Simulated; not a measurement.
Relaxation of a periodic cell of 63 atoms, Si$_{62}$B (host Si, host structure diamond, dopant B, one Si atom removed), to a largest force component of 0.03 eV/Å in at most 60 steps.

All numbers below come from DFT PBEsol, scalar-relativistic, plane waves, PAW. Settings: PAW set soft_1, cutoff 420 eV, k mesh 1x1x1, gaussian smearing 0.02 eV, spin collinear.

```xyz
63
Lattice="10.8600 0.0000 0.0000 0.0000 10.8600 0.0000 0.0000 0.0000 10.8600" Properties=species:S:1:pos:R:3
Si 5.430 0.000 0.000
Si 6.787 1.357 1.357
Si 8.145 2.715 0.000
Si 9.502 4.072 1.357
Si 8.145 0.000 2.715
Si 9.502 1.357 4.072
Si 0.000 0.000 0.000
Si 1.357 1.357 1.357
Si 2.715 2.715 0.000
Si 4.072 4.072 1.357
Si 5.430 5.430 0.000
Si 6.787 6.787 1.357
Si 8.145 8.145 0.000
Si 9.502 9.502 1.357
Si 2.715 0.000 2.715
Si 4.072 1.357 4.072
Si 5.430 2.715 2.715
B 6.787 4.072 4.072
Si 9.502 6.787 4.072
Si 5.430 0.000 5.430
Si 6.787 1.357 6.787
Si 8.145 2.715 5.430
Si 9.502 4.072 6.787
Si 8.145 0.000 8.145
Si 9.502 1.357 9.502
Si 0.000 5.430 0.000
Si 1.357 6.787 1.357
Si 2.715 8.145 0.000
Si 4.072 9.502 1.357
Si 0.000 2.715 2.715
Si 1.357 4.072 4.072
Si 2.715 5.430 2.715
Si 4.072 6.787 4.072
Si 5.430 8.145 2.715
Si 6.787 9.502 4.072
Si 0.000 0.000 5.430
Si 1.357 1.357 6.787
Si 2.715 2.715 5.430
Si 4.072 4.072 6.787
Si 5.430 5.430 5.430
Si 6.787 6.787 6.787
Si 8.145 8.145 5.430
Si 9.502 9.502 6.787
Si 2.715 0.000 8.145
Si 4.072 1.357 9.502
Si 5.430 2.715 8.145
Si 6.787 4.072 9.502
Si 8.145 5.430 8.145
Si 9.502 6.787 9.502
Si 0.000 8.145 2.715
Si 1.357 9.502 4.072
Si 0.000 5.430 5.430
Si 1.357 6.787 6.787
Si 2.715 8.145 5.430
Si 4.072 9.502 6.787
Si 0.000 2.715 8.145
Si 1.357 4.072 9.502
Si 2.715 5.430 8.145
Si 4.072 6.787 9.502
Si 5.430 8.145 8.145
Si 6.787 9.502 9.502
Si 0.000 8.145 8.145
Si 1.357 9.502 9.502
```

Question: Where does it end, and by what steps?

Answer: It converged. Limits of this set-up: coarse k mesh, PAW files made for another functional, a typed lattice constant that wasn't relaxed here. After 4 steps the energy has fallen by 1.579 eV; B18 moved furthest, 0.52 Å.

```
step  energy less start (eV)  largest force component (eV/Å)  accepted
   0                  0.0000                           1.445       yes
   1                 -1.0369                           0.920       yes
   2                 -1.5335                           0.237       yes
   3                 -1.5764                           0.033       yes
   4                 -1.5790                           0.011       yes
```

```xyz
63
Lattice="10.8600 0.0000 0.0000 0.0000 10.8600 0.0000 0.0000 0.0000 10.8600" Properties=species:S:1:pos:R:3
Si 5.449 0.015 0.025
Si 6.781 1.406 1.413
Si 8.130 2.753 0.033
Si 9.502 4.127 1.358
Si 8.151 0.010 2.709
Si 9.447 1.406 4.079
Si 0.006 0.012 -0.006
Si 1.344 1.378 1.357
Si 2.730 2.734 0.025
Si 4.121 4.066 1.413
Si 5.468 5.415 0.033
Si 6.842 6.787 1.358
Si 8.161 8.152 -0.007
Si 9.509 9.516 1.351
Si 2.732 0.017 2.710
Si 4.089 1.374 4.086
Si 5.544 2.829 2.861
B 6.486 3.771 4.374
Si 9.502 6.787 4.018
Si 5.425 -0.009 5.435
Si 6.774 1.374 6.771
Si 7.999 2.829 5.316
Si 9.447 4.066 6.739
Si 8.150 0.017 8.128
Si 9.503 1.378 9.516
Si 0.007 5.446 -0.007
Si 1.371 6.794 1.351
Si 2.727 8.151 -0.006
Si 4.093 9.489 1.357
Si -0.033 2.753 2.730
Si 1.366 4.081 4.064
Si 2.725 5.436 2.709
Si 4.121 6.732 4.079
Si 5.468 8.112 2.730
Si 6.796 9.511 4.064
Si -0.025 0.015 5.411
Si 1.339 1.355 6.790
Si 2.706 2.710 5.435
Si 4.089 4.059 6.771
Si 5.544 5.284 5.316
Si 6.781 6.732 6.739
Si 8.130 8.112 5.392
Si 9.503 9.489 6.767
Si 2.719 0.004 8.141
Si 4.070 1.355 9.521
Si 5.425 2.710 8.154
Si 6.796 4.081 9.494
Si 8.151 5.436 8.135
Si 9.509 6.794 9.489
Si 0.007 8.152 2.699
Si 1.370 9.515 4.073
Si -0.033 5.415 5.392
Si 1.344 6.788 6.767
Si 2.730 8.120 5.411
Si 4.070 9.484 6.790
Si -0.025 2.734 8.130
Si 1.370 4.072 9.490
Si 2.732 5.435 8.128
Si 4.093 6.788 9.516
Si 5.449 8.120 8.130
Si 6.787 9.515 9.490
Si 0.006 8.151 8.133
Si 1.365 9.510 9.495
```

Whether the end is a true minimum wasn't checked by a vibrational analysis.

Run time: 71 s on 4 threads of Intel(R) Xeon(R) CPU @ 2.80GHz (Skylake/Cascade Lake) (shared host), peak memory 1.7 GiB.
